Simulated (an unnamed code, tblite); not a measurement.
Removing an electron: Al(CH2SiH3)3 (C3H15AlSi3). Charge 0, multiplicity 1. Geometry: PBE0-D4/def2-SVP. The unnamed code, gas phase; energy differences of separate SCF runs; the oxidised species was run as a doublet alone.

```xyz
22

Al   -0.3195   -0.1427   -0.0428
C    -0.9078    1.6334   -0.6116
Si    0.4502    2.9252   -0.5864
H    -1.2803    1.5708   -1.6507
H    -1.7392    1.9865    0.0230
H     1.0262    3.0585    0.7909
H     1.5666    2.5174   -1.4996
H    -0.0219    4.2794   -1.0173
C     0.7739   -1.2217   -1.2531
Si   -0.2120   -2.3396   -2.3867
H     1.3880   -0.5547   -1.8844
H     1.4604   -1.8556   -0.6637
H    -1.0494   -3.2901   -1.5847
H    -1.1487   -1.5295   -3.2319
H     0.6446   -3.1526   -3.3068
C    -0.7731   -0.8274    1.7313
Si    0.4108   -0.2833    3.0794
H    -1.7855   -0.4916    2.0189
H    -0.7776   -1.9318    1.7080
H     1.8131   -0.6868    2.7351
H     0.3974    1.2080    3.2163
H     0.0837   -0.8720    4.4167
```

The xTB rows come from tblite. B3LYP takes the VWN-RPA correlation.

```tsv
level	−HOMO (eV)	vertical IE (eV)	−LUMO (eV)	HOMO–LUMO gap (eV)
GFN1-xTB	11.14	13.26	6.31	4.83
PBE0-D4/def2-TZVP	7.80	9.41	1.02	6.78
```

Problem. Estimate the rows for GFN2-xTB, B3LYP-D4/def2-TZVP.

Solution. 
```csv
level,−HOMO (eV),vertical IE (eV),−LUMO (eV),HOMO–LUMO gap (eV)
GFN2-xTB,9.85,12.13,5.76,4.09
B3LYP-D4/def2-TZVP,7.58,9.40,1.21,6.37
```

Run but left out: PBE-D4/def2-TZVP (charge +1 doublet: an occupied level 0.24 eV above an empty one).  Raw xTB energy differences between charge states are shifted by several eV; the methods need an empirical correction for them.

Wall-clock times with 22 atoms in the input: B3LYP-D4/def2-TZVP single point in the unnamed code (2 runs), 16 to 38 s each on 4 threads; PBE0-D4/def2-TZVP single point in the unnamed code (2 runs), 12 s to 1.8 min each on 4 threads. They ran on Arm Neoverse V2. The hosts were shared with other jobs. The unnamed code was a development build.
